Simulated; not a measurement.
Consider the ligand exchange at the Si–O bond: `[SiH3]OB(O[SiH3])O[SiH3]` + `CC(C)S` → `CC(C)S[SiH3]` + `OB(O[SiH3])O[SiH3]`.

Computed with an electronic-structure code on PBE0-D4/def2-TZVP structures; ΔE is electronic, products minus reactants. CBS: MP2 limit from def2 TZ/QZ plus the TZ coupled-cluster correction, frozen cores. DFT in def2-TZVPP. One conformer a species, not always the lowest.

```tsv
level	ΔE (kcal/mol)	difference from CCSD(T)/CBS
PBE-D4	7.2	-4.0
r2SCAN-D4	10.0	-1.2
ωB97X-V	11.3	0.1
ωB97M-V	11.1	-0.1
B2PLYP	12.5	1.3
r2SCAN	10.1	-1.1
PBE0	8.9	-2.3
HF/def2-TZVPP	16.9	5.7
MP2/def2-TZVPP	11.5	0.3
SCS-MP2/def2-TZVPP	13.1	1.9
CCSD(T)/def2-TZVPP	12.3	1.1
HF/def2-QZVPP	17.2	6.0
MP2/def2-QZVPP	11.0	-0.2
HF/CBS(def2)	17.3	6.1
MP2/CBS(def2)	10.4	-0.8
CCSD/CBS(def2)	12.1	0.9
CCSD(T)/CBS	11.2	0
```

Largest T1 diagnostic among the species: 0.012.

From PBE to PBE0 (25 % exact exchange), in def2-TZVPP and without D4, ΔE moves by +1.0 kcal/mol. The D4 term adds −1.2 kcal/mol with B3LYP and −0.6 kcal/mol with PBE0; it sums over pairs of atoms, weighted by their polarisabilities, and B3LYP, whose exchange is more repulsive, gets the larger term.

B3LYP here is the variant with VWN-RPA as its local correlation; programs differ in this.

CCSD(T)/CBS has its own doubt, a few kJ/mol and more with outer-core shells, so smaller differences from it don't rank the levels.

Wall-clock times of runs on species here: PBE0-D4/def2-TZVP vibrational analysis (2 runs), 93 s to 2.1 min each. They ran on 2 to 4 threads of AMD EPYC 7R13 (where recorded), plus one NVIDIA H100 GPU for one of the runs. Some shared hosts and GPUs; development build.
